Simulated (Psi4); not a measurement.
CAuO, charge +1, singlet, geometry from GFN2-xTB (such geometries of metal compounds can be far from the true shape) (the multiplicity is a formal guess) (core potentials on Au).

Psi4 was given this input:
```
memory 2 GB

molecule {
1 1
Au   -0.00000000   -0.00000000   -0.37575670
O     0.00000000    0.00000000    2.59477289
C     0.00000000    0.00000000    1.48776598
}

set {
  basis def2-sv(p)
}

energy('cam-b3lyp')
print_variables()
```

Question: What nuclear repulsion energy does CAM-B3LYP/def2-SV(P) (Psi4) give?

Answer: 82.3950 Eh

Question: Predict the total energy from CAM-B3LYP/def2-SV(P).

Answer: -248.5676 Eh
